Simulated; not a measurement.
Reactions of F$_{2}$H$_{2}$NNbS (`[NH2][Nb]([F])([F])=[S]`).

Computed with an electronic-structure code on PBE0-D4/def2-TZVP structures; ΔE is electronic, products minus reactants. CBS: MP2 limit from def2 TZ/QZ plus the TZ coupled-cluster correction, frozen cores. This one scheme is used for every species. Functionals use def2-TZVPP. Elements past krypton have def2 core potentials. For Nb outer-core shells are correlated without core-valence functions, which leaves a few kJ/mol of doubt a bond. Each species was taken in one conformer, which may not be the lowest.

```csv
reaction,CCSD(T)/CBS(def2) (kcal/mol)
`[NH2][Nb]([F])([F])=[S]` + HCl → `[F][Nb]([F])(=[S])[Cl]` + NH₃,-13.6
`[NH2][Nb]([F])([F])=[S]` + `BC([SiH3])Cl` → `[NH2][Nb]([F])(=[S])[Cl]` + `BC(F)[SiH3]`,9.8
`[NH2][Nb]([F])([F])=[S]` + HCl → `[NH2][Nb]([F])(=[S])[Cl]` + H–F,?
`[NH2][Nb]([F])([F])=[S]` + H–F → `[F][Nb]([F])([F])=[S]` + NH₃,-13.3
`[NH2][Nb]([F])([F])=[S]` + H₂O → `[NH2][Nb]([OH])([F])=[S]` + H–F,6.6
```

Fill in the missing values. (Best estimate.)

The calculation gave: `[NH2][Nb]([F])([F])=[S]` + HCl → `[NH2][Nb]([F])(=[S])[Cl]` + H–F: -1.3 kcal/mol.

Largest T1 diagnostic: 0.023, for `[F][Nb]([F])([F])=[S]`.

Wall-clock times of runs on species here (2 to 10 atoms): PBE0-D4/def2-TZVPP single point (11 runs), 0.15 to 7.5 s each; CCSD(T)/def2-TZVPP single point (11 runs), 0.25 s to 3.2 min each. They ran on 2 to 4 threads of various AMD EPYC, Arm Neoverse and Intel Xeon processors (where recorded). Some hosts were shared with other jobs. The program was a development build.
